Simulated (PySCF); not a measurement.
**Spin-rotation constants: `[P@@+]1([BH3-])(P)C[C@@H]1C=C`, C4H11BP2**

Geometry:
| atom | x (Å) | y (Å) | z (Å) |
| --- | --- | --- | --- |
| B1 | 1.374 | 0.938 | -1.696 |
| P2 | 0.961 | -0.174 | -0.098 |
| P3 | 2.251 | -0.668 | 1.578 |
| C4 | -0.144 | -1.629 | -0.189 |
| C5 | -0.733 | -0.486 | 0.613 |
| C6 | -1.848 | 0.287 | 0.065 |
| C7 | -2.744 | 0.921 | 0.806 |
| H8 | 1.544 | 2.027 | -1.259 |
| H9 | 0.411 | 0.808 | -2.373 |
| H10 | 2.360 | 0.428 | -2.120 |
| H11 | 2.583 | 0.670 | 1.794 |
| H12 | 3.355 | -0.860 | 0.747 |
| H13 | 0.125 | -2.528 | 0.351 |
| H14 | -0.593 | -1.820 | -1.155 |
| H15 | -0.760 | -0.621 | 1.691 |
| H16 | -1.896 | 0.332 | -1.015 |
| H17 | -2.708 | 0.895 | 1.883 |
| H18 | -3.546 | 1.487 | 0.367 |

Method used: PySCF 2.14.0, GIAO BHandHLYP/pcSseg-1 magnetisability, rotational g tensor and spin-rotation constants, non-relativistic, gas phase. Geometry: GFN2-xTB.

(1) Give the nuclear spin-rotation constants along the inertial axes (H = +C I·J) beside the isotropic shieldings.

(2) How do the rotational constants and the g tensor change when H8, H9, H10, H11, H12, H13, H14, H15, H16, H17, H18 are replaced by deuterium?

Answers

(1) Rotational constants 2.5073, 1.1149, 0.9460 GHz. A star marks the isotopologue with that one atom substituted, in its own axes.
| atom | isotope | Caa (kHz) | Cbb (kHz) | Ccc (kHz) | mean (kHz) | σ (ppm) |
| --- | --- | --- | --- | --- | --- | --- |
| B1 | 11B | 0.325 | 0.121 | 0.130 | 0.192 | 140.4 |
| P2 | 31P | 2.723 | 0.751 | 1.459 | 1.644 | 514.4 |
| P3 | 31P | 2.546 | 1.175 | 1.132 | 1.617 | 519.6 |
| H8 | 1H | -0.247 | -0.103 | 0.021 | -0.110 | 30.5 |
| H9 | 1H | -0.049 | -0.093 | -0.077 | -0.073 | 31.2 |
| H10 | 1H | -0.028 | -0.081 | -0.081 | -0.063 | 30.4 |
| H11 | 1H | -0.280 | -0.119 | 0.024 | -0.125 | 29.2 |
| H12 | 1H | -0.082 | -0.062 | -0.099 | -0.081 | 29.2 |
| H13 | 1H | -0.214 | -0.072 | -0.058 | -0.115 | 30.5 |
| H14 | 1H | -0.222 | -0.079 | -0.051 | -0.118 | 30.7 |
| H15 | 1H | -0.245 | 0.011 | -0.103 | -0.113 | 29.7 |
| H16 | 1H | -0.242 | 0.065 | -0.084 | -0.087 | 26.3 |
| H17 | 1H | -0.243 | 0.066 | -0.084 | -0.087 | 26.3 |
| H18 | 1H | 0.115 | -0.078 | -0.099 | -0.020 | 26.4 |
| C4 | 13C* | 0.286 | 0.122 | 0.190 | 0.199 | 168.4 |
| C5 | 13C* | 0.393 | 0.157 | 0.180 | 0.243 | 154.5 |
| C6 | 13C* | 0.944 | 0.477 | 0.191 | 0.537 | 40.9 |
| C7 | 13C* | 0.864 | 0.424 | 0.170 | 0.486 | 61.9 |

For the geometry as given, no vibrational averaging.

(2) Constants 2.0325, 0.9688, 0.8216 GHz; g -0.0161, -0.0016, -0.0072, against -0.0199, -0.0020, -0.0084 before.

The PySCF run behind this (18 atoms in its input) needed 26 s of wall time on one thread of Arm Neoverse V2, with a peak memory of 0.83 GiB. The host was shared with other jobs.
